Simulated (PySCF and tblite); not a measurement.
The numbers below are computed, except where a source is named.
System: C3H8AsBF2, numbered as in [BH2:1][AsH:2][CH2:3][CH2:4][CH:5]([F:6])[F:7].

For the pyramidal inversion at As2: electronic barrier 5.54 kcal/mol, zero-point change -0.10 kcal/mol, thermal and entropy terms at 400 K a further 0.57 kcal/mol (symmetry numbers apart). The minimum is C1, the saddle C1. The path came from a restrained scan, a climbing-image band and a saddle search at GFN2-xTB; energies are PBE0/pcSseg-1 + D3(BJ)//GFN2-xTB, thermal terms GFN2-xTB. Rates follow Eyring's equation with the number of equivalent paths and no tunnelling. (PySCF 2.14 with density fitting, tblite 0.8.)

Question: How many equivalent paths lead out of the minimum?

Answer: 1: the symmetry number of the minimum is 1, that of the saddle displaced along its mode 1.

Question: Work out the rate at 400 K.

Answer: ΔG‡ = 6.01 kcal/mol; k_B T/h = 8.3×10¹² s⁻¹; exp(−ΔG‡/RT) = 0.00052; times 1 gives k = 4.4×10⁹ s⁻¹. Wigner's tunnelling factor for the 340i cm⁻¹ mode would be 1.06.

Spin–orbit effects of heavy atoms on shieldings are missing.

Time and hardware: the run behind this (15 atoms in its input) took 74 s (wall time) on one thread of Arm Neoverse V2, with a peak memory of 0.98 GiB. The host was shared with other jobs, which can slow a run.
